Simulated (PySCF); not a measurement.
## Spin-rotation constants: `B1C=CC=C1`, C4H5B

Geometry:
| atom | x (Å) | y (Å) | z (Å) |
| --- | --- | --- | --- |
| B1 | -0.099 | 1.202 | 0.052 |
| C2 | -1.279 | 0.181 | -0.215 |
| C3 | -0.701 | -1.032 | -0.278 |
| C4 | 0.793 | -0.954 | -0.077 |
| C5 | 1.208 | 0.310 | 0.120 |
| H6 | -0.177 | 2.401 | 0.177 |
| H7 | -2.351 | 0.348 | -0.334 |
| H8 | -1.210 | -1.986 | -0.451 |
| H9 | 1.424 | -1.850 | -0.098 |
| H10 | 2.250 | 0.586 | 0.285 |

The calculation used GIAO B97-D/aug-pcSseg-1 magnetisability, rotational g tensor and spin-rotation constants, non-relativistic, gas phase in PySCF. Geometry: PBE0-D3(BJ)/def2-SVP.

(1) Give the nuclear spin-rotation constants along the inertial axes (H = +C I·J) beside the isotropic shieldings.

## Answers

(1) Rotational constants 9.1713, 7.6537, 4.1720 GHz. A star marks the isotopologue with that one atom substituted, in its own axes.
```csv
atom,isotope,Caa (kHz),Cbb (kHz),Ccc (kHz),mean (kHz),σ (ppm)
B1,11B,3.749,3.245,0.855,2.616,26.1
H6,1H,-0.805,0.877,-0.433,-0.120,24.7
H7,1H,1.045,-0.771,-0.551,-0.092,26.1
H8,1H,-0.225,0.390,-0.520,-0.118,24.8
H9,1H,-0.226,0.390,-0.520,-0.119,24.8
H10,1H,1.045,-0.771,-0.551,-0.092,26.1
C2,13C*,4.525,2.497,0.582,2.535,51.3
C3,13C*,4.815,2.943,0.851,2.870,16.4
```
For the geometry as given, no vibrational averaging.

The PySCF run behind this (10 atoms in its input) needed 15 s (wall time) on one thread of Intel Xeon 6975P-C, with a peak memory of 0.58 GiB. The host was shared with other jobs.
